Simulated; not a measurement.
Basis-set extrapolation for C2H4AlClO (`O[CH]1[CH2][Al]1[Cl]`) (PBE0-D4/def2-TZVP geometry, frozen core). Multiplicity 1, RHF reference.

```csv
,def2-TZVPP,def2-QZVPP
HF,-854.413460,-854.440046
MP2 correlation,-0.835572,-0.902050
CCSD(T) correlation,-0.910368,not run
```

Energies in hartree. Use E(X) = E(∞) + A·exp(−7.88·√X) for Hartree–Fock and E(X) = E(∞) + B·X^(−2.97) for correlation, with X = 3 and 4, and add CCSD(T) minus MP2 of the smaller set to the MP2 limit.

What is the CCSD(T) energy at the basis-set limit?

HF limit: -854.440046 + (-0.026586) × 0.13774 = -854.44371. MP2 limit: -0.902050 + (-0.066478) × 0.74074 = -0.95129. Higher-order term: -0.910368 − (-0.835572) = -0.07480. Total: -855.46980 hartree, 3.97 eV below CCSD(T)/def2-TZVPP.

Wall times of runs on this molecule (9 atoms): PBE0-D4/def2-TZVPP single point, 2.8 s; CCSD(T)/def2-TZVPP single point, 95 s. They ran on 4 threads of Arm Neoverse V1. The hosts were shared, and the program was a development build.
